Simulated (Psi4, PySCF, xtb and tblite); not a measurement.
Conformational energy of SMILES C(#N)[SiH2][SiH2]C#N, singlet. Scanned: dihedral C2–Si3–Si4–C5; all other coordinates were relaxed at B3LYP-D3(BJ)/def2-SVP. Points at φ and −φ are mirror images.

Atom numbering (GFN2-xTB optimised geometry, Å):
```
10

N      3.2767    -0.2379    -1.0509
C      2.3572    -0.3581    -0.3777
Si     0.8233    -0.5215     0.6752
Si    -0.9709     0.0610    -0.6810
C     -2.1316     1.0635     0.3847
N     -2.8132     1.6822     1.0672
H      0.8288    -1.9203     1.1166
H      1.0705     0.3601     1.8188
H     -1.7819    -1.0704    -1.1435
H     -0.6589     0.9414    -1.8095
```

- PBE-D3(BJ)/def2-TZVP // B3LYP-D3(BJ)/def2-SVP (Psi4)
- RKS-B3LYP/6-31G* = PySCF with restricted B3LYP/6-31G*, spherical d, density fitting // B3LYP-D3(BJ)/def2-SVP
- wB97M-V/def2-TZVP // B3LYP-D3(BJ)/def2-SVP (Psi4)
- B3LYP-D3(BJ)/def2-TZVP // B3LYP-D3(BJ)/def2-SVP (Psi4)
- GFN2-xTB, on its own relaxed geometries (the stored frames are those of B3LYP-D3(BJ)/def2-SVP) (xtb and tblite)
- MP2/cc-pVTZ = DF-MP2 (frozen core)/cc-pVTZ // B3LYP-D3(BJ)/def2-SVP in Psi4

Energies in kcal/mol, each method relative to its own lowest point.

```tsv
φ / °	PBE-D3(BJ)/def2-TZVP	RKS-B3LYP/6-31G*	wB97M-V/def2-TZVP	B3LYP-D3(BJ)/def2-TZVP	GFN2-xTB	MP2/cc-pVTZ
-150	0.52	0.52	0.53	0.54	0.10	0.56
-120	1.12	1.09	1.17	1.17	0.31	1.19
-90	0.79	0.78	0.84	0.82	0.53	0.78
-60	0.62	0.69	0.64	0.63	0.78	0.47
-30	1.42	1.50	1.49	1.48	1.07	1.26
0	2.05	2.08	2.16	2.15	1.22	1.92
30	1.42	1.50	1.49	1.48	1.07	1.26
60	0.62	0.69	0.64	0.63	0.78	0.47
90	0.79	0.78	0.84	0.82	0.53	0.78
120	1.12	1.09	1.17	1.17	0.31	1.19
150	0.52	0.52	0.53	0.54	0.10	0.56
180	0.00	0.00	0.00	0.00	0.00	0.00
```

Root-mean-square difference from the MP2/cc-pVTZ profile, itself a level with limits, after the best constant shift (kcal/mol): PBE-D3(BJ)/def2-TZVP 0.09, RKS-B3LYP/6-31G* 0.13, wB97M-V/def2-TZVP 0.11, B3LYP-D3(BJ)/def2-TZVP 0.10, GFN2-xTB 0.38.
